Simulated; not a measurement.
Basis sets compared for cis-Hf(THF)2F4 (C₈H₁₆F₄HfO₂). Charge 0, multiplicity 1. Geometry r2SCAN-D4/def2-SVP. The program on 2 threads of AMD EPYC 7R13 on a shared host and a share (18 GiB) of an NVIDIA H100 80GB HBM3; times are rough, and most runs start from earlier orbitals.

```xyz
31

C    -1.519    1.523   -1.603
C    -2.776    1.012   -2.285
C    -3.681    0.711   -1.090
C    -2.709    0.095   -0.098
C     1.501   -1.728    1.384
C     2.696   -2.454    0.792
C     3.652   -1.298    0.497
C     2.710   -0.232   -0.036
F     1.422    1.604    2.653
F    -1.195    2.675    1.746
F    -0.849   -0.291    2.062
F     0.941    2.023   -0.280
Hf    0.067    1.272    1.308
O    -1.439    0.755   -0.369
O     1.456   -0.463    0.667
H    -0.585    1.364   -2.156
H    -1.595    2.591   -1.339
H    -3.199    1.748   -2.984
H    -2.561    0.088   -2.849
H    -4.100    1.646   -0.683
H    -4.518    0.037   -1.327
H    -2.961    0.259    0.957
H    -2.567   -0.986   -0.262
H     0.533   -2.225    1.247
H     1.636   -1.511    2.457
H     3.111   -3.204    1.482
H     2.412   -2.968   -0.142
H     4.131   -0.952    1.428
H     4.445   -1.552   -0.221
H     3.027    0.801    0.158
H     2.515   -0.343   -1.116
```

In the def2 sets Hf takes a core potential; there is no spin–orbit coupling. Single mean-field runs in def2-TZVP are fitted with def2-universal-jkfit.

Binding counts from free atoms (C triplet, F doublet, Hf triplet, O triplet, H doublet) in the same basis, without a counterpoise term.

```
           level  functions  energy (Eh)  HOMO (eV)  LUMO (eV)  binding per atom (eV)  wall time
 PBE-D4/def2-SVP        308    -911.1349      -6.62      -0.19                   4.64      4.2 s
PBE0-D4/def2-SVP        308    -911.1521      -8.32       0.68                   4.55        7 s
```

Problem. Estimate the rows for PBE-D4/def2-TZVP (with forces), PBE0-D4/def2-TZVP.

Solution. 
```csv
level,functions,energy (Eh),HOMO (eV),LUMO (eV),binding per atom (eV),wall time
PBE-D4/def2-TZVP (with forces),570,-912.1370,-6.69,-0.39,4.57,6.5 s
PBE0-D4/def2-TZVP,570,-912.1469,-8.33,0.43,4.48,5.5 s
```
